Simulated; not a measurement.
Species: neutral francium. Configuration: [Rn] 7s0.75 6d0.25 (fractional occupations, a model configuration). All-electron calculation, scalar-relativistic Kohn-Sham, PBE, spin-polarised, spherical densities, finite nucleus; open shells are filled with parallel spins first (spin-orbit coupling, left out, can overturn this in heavy ions); Fermi nuclear charge, rms radius 5.6951 fm. Program: a radial shooting solver on a logarithmic mesh with Libxc functionals.

Unscreened Slater integrals over Kohn-Sham orbitals (hartree). They are taken over the spin-up orbitals.

| integral | value |
|---|---|
| F0(6d,6d) | 0.13022 |
| F2(6d,6d) | 0.058877 |
| F4(6d,6d) | 0.036415 |
| F0(6d,7s) | 0.14560 |
| G2(6d,7s) | 0.064067 |
| F0(6d,6p) | 0.18130 |
| F2(6d,6p) | 0.052776 |
| G1(6d,6p) | 0.043900 |
| G3(6d,6p) | 0.026644 |
| F0(6d,6s) | 0.18476 |
| G2(6d,6s) | 0.016096 |
| F0(7s,7s) | 0.16588 |
| F0(7s,6p) | 0.20741 |
| G1(7s,6p) | 0.019486 |
| F0(7s,6s) | 0.21186 |
| G0(7s,6s) | 0.0070195 |
| F0(6p,6p) | 0.39832 |
| F2(6p,6p) | 0.21534 |
| F0(6p,6s) | 0.44193 |
| G1(6p,6s) | 0.27070 |
| F0(6s,6s) | 0.51000 |

Derived for the open shells (J is the average intra-shell exchange parameter used in DFT+U). 6d: Racah B = F2/49 - 5 F4/441 = 0.0007887 hartree, C = 35 F4/441 = 0.002890 hartree, C/B = 3.66, F4/F2 = 0.618, J = (F2 + F4)/14 = 0.006807 hartree.

The run behind this took 0.32 s on one thread (processor not recorded).
